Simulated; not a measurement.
A set of 12 reactions (substitution), with CCSD(T)/CBS values in kJ/mol:

```tsv
reaction	ΔE
`[SiH3]OC[TeH]` + HI → `[TeH]CI` + `O[SiH3]`	-45.1
`N=[CH][GaH][OH]` + `BO` → `BOC=N` + `[OH][GaH2]`	17.8
`CN[Si](F)(F)NC` + `[SH][Cd][Cl]` → `C[S][Cd][Cl]` + `CN[Si](N)(F)F`	-15.8
`FC(Cl)C(F)(F)F` + `OBF` → `FBOC(F)(F)F` + `FCCl`	10.1
`CC1(O)NCS1` + `C[O][GaH][OH]` → `C[O][GaH][O]C` + `OC1NCS1`	106.7
`C=CNC` + `CCCCO` → `C=COCCCC` + CH₃NH₂	8.3
`CO[Si](C)(N)Br` + `NO` → `CON` + `C[Si](N)(O)Br`	-14.5
`COCCCF` + HCl → `COCCCl` + `CF`	40.1
`C[SiH]1[CH2][AlH]1` + `C[NH][GeH3]` → `C[N](C)[GeH3]` + `[CH2]1[AlH][SiH2]1`	65.8
`BC=O` + `CB(C)O` → `CB(C)OC=O` + BH₃	-5.0
`BC(O)OC` + NH₃ → `COC(N)O` + BH₃	32.1
`O/C=N/[CH2][AlH2]` + CH₃OH → `CO[CH2][AlH2]` + `N=CO`	19.4
```

Calculated with an electronic-structure code (gas phase, PBE0-D4/def2-TZVP geometries, no zero-point term in ΔE). CBS: MP2 limit from def2 TZ/QZ plus the TZ coupled-cluster correction, frozen cores. This one scheme is used for every species. Functionals use def2-TZVPP. B3LYP here is the variant with VWN-RPA as its local correlation; programs differ in this. Elements past krypton have def2 core potentials. For Br, Cd, Ga, Ge, I, Te outer-core shells are correlated without core-valence functions, which leaves a few kJ/mol of doubt a bond. Scalar relativity is left out up to krypton. Each species was taken in one conformer, which may not be the lowest. Close contacts that the SMILES don't draw, and that count in the energies: O···B 1.65 Å in `BC(O)OC`.

Q: Give the mean, mean absolute and largest difference (level minus CCSD(T)/CBS, kJ/mol) for: r2SCAN-D4, PBE0-D4, B3LYP-D4, ωB97X-V, ωB97M-V, PBE, r2SCAN, PBE0, HF/def2-TZVPP, SCS-MP2/def2-TZVPP, CCSD(T)/def2-TZVPP, HF/def2-QZVPP, HF/CBS(def2), CCSD/CBS(def2). (Best estimate.)

A: The calculation gave: 
```json
{"level": "r2SCAN-D4", "mean": "-0.1", "mean absolute": "4.9", "largest": "13.2"}
{"level": "PBE0-D4", "mean": "0.1", "mean absolute": "4.3", "largest": "11.8"}
{"level": "B3LYP-D4", "mean": "-1.8", "mean absolute": "5.0", "largest": "14.7"}
{"level": "ωB97X-V", "mean": "-2.6", "mean absolute": "5.6", "largest": "-13.8"}
{"level": "ωB97M-V", "mean": "-0.6", "mean absolute": "3.6", "largest": "10.9"}
{"level": "PBE", "mean": "1.6", "mean absolute": "7.8", "largest": "23.1"}
{"level": "r2SCAN", "mean": "-0.2", "mean absolute": "5.5", "largest": "-13.4"}
{"level": "PBE0", "mean": "-0.4", "mean absolute": "5.2", "largest": "-11.9"}
{"level": "HF/def2-TZVPP", "mean": "-12.0", "mean absolute": "16.2", "largest": "-51.6"}
{"level": "SCS-MP2/def2-TZVPP", "mean": "-2.1", "mean absolute": "2.3", "largest": "-6.8"}
{"level": "CCSD(T)/def2-TZVPP", "mean": "-0.4", "mean absolute": "2.8", "largest": "7.9"}
{"level": "HF/def2-QZVPP", "mean": "-12.3", "mean absolute": "16.4", "largest": "-51.5"}
{"level": "HF/CBS(def2)", "mean": "-12.3", "mean absolute": "16.4", "largest": "-51.5"}
{"level": "CCSD/CBS(def2)", "mean": "-1.1", "mean absolute": "2.0", "largest": "-8.1"}
```

The largest T1 diagnostic in the set is 0.021, for `BC=O` (customary mark 0.02).

CCSD(T)/CBS is a level of theory with its own doubt, and the functionals carry their triple-zeta basis error, so these figures describe this set and don't rank the functionals.

Wall times of runs on species here (2 to 19 atoms): PBE0-D4/def2-TZVPP single point (47 runs), 0.2 to 14 s each on 2 to 8 threads, plus one NVIDIA H100 GPU for 4 of the runs; r2SCAN-D4/def2-TZVPP single point (47 runs), 0.6 to 10 s each on 2 to 8 threads, plus one NVIDIA H100 GPU for 4 of the runs; wB97X-V/def2-TZVPP single point (47 runs), 0.6 to 16 s each on 2 to 8 threads, plus one NVIDIA H100 GPU for 4 of the runs; CCSD(T)/def2-QZVPP single point (15 runs), 0.95 s to 9.2 min each on 2 to 4 threads, plus one NVIDIA H100 GPU for 5 of the runs; CCSD(T)/def2-TZVPP single point (47 runs), 0.25 s to 16 min each on 2 to 8 threads, plus one NVIDIA H100 GPU for 8 of the runs; PBE0-D4/def2-TZVP vibrational analysis (37 runs), 1.5 s to 3.7 min each on 2 to 8 threads, plus one NVIDIA H100 GPU for one of the runs. They ran on various AMD EPYC, Arm Neoverse and Intel Xeon processors (where recorded). Some hosts and some GPUs were shared, and the program was a development build.
